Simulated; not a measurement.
Rf, configuration [Rn] 5f14 6d2 7s2. All-electron calculation, Dirac Kohn-Sham, PBE, spin-unpolarised, spherical densities, point nucleus; open shells are shared between the two j in proportion to 2j + 1. Program: a radial shooting solver on a logarithmic mesh with Libxc functionals.

Unscreened Slater integrals over Kohn-Sham orbitals (hartree). Large and small components are both included. Empty in this configuration: 7p1/2.

integral,value
"F0(6d5/2,6d5/2)",0.30749
"F2(6d5/2,6d5/2)",0.15020
"F4(6d5/2,6d5/2)",0.095964
"F0(6d5/2,6d3/2)",0.32483
"F2(6d5/2,6d3/2)",0.15904
"G2(6d5/2,6d3/2)",0.15827
"G4(6d5/2,6d3/2)",0.10154
"F0(6d5/2,7s1/2)",0.28725
"G2(6d5/2,7s1/2)",0.12473
"F0(6d5/2,5f7/2)",0.41043
"F2(6d5/2,5f7/2)",0.10034
"F4(6d5/2,5f7/2)",0.047517
"G1(6d5/2,5f7/2)",0.044139
"G3(6d5/2,5f7/2)",0.034002
"G5(6d5/2,5f7/2)",0.025832
"F0(6d5/2,7p1/2)",0.23431
"G3(6d5/2,7p1/2)",0.065853
"F0(6d3/2,6d3/2)",0.34507
"F2(6d3/2,6d3/2)",0.17130
"F0(6d3/2,7s1/2)",0.30000
"G2(6d3/2,7s1/2)",0.11984
"F0(6d3/2,5f7/2)",0.45225
"F2(6d3/2,5f7/2)",0.12297
"G3(6d3/2,5f7/2)",0.045497
"G5(6d3/2,5f7/2)",0.034367
"F0(6d3/2,7p1/2)",0.24113
"G1(6d3/2,7p1/2)",0.090595
"F0(7s1/2,7s1/2)",0.27566
"F0(7s1/2,5f7/2)",0.35362
"G3(7s1/2,5f7/2)",0.015577
"F0(7s1/2,7p1/2)",0.23002
"G1(7s1/2,7p1/2)",0.14054
"F0(5f7/2,5f7/2)",0.94898
"F2(5f7/2,5f7/2)",0.47110
"F4(5f7/2,5f7/2)",0.30854
"F6(5f7/2,5f7/2)",0.22704
"F0(5f7/2,7p1/2)",0.26633
"G4(5f7/2,7p1/2)",0.0069893
"F0(7p1/2,7p1/2)",0.20236

Time and hardware: the run behind this took 0.22 s (wall time) on one thread (processor not recorded).
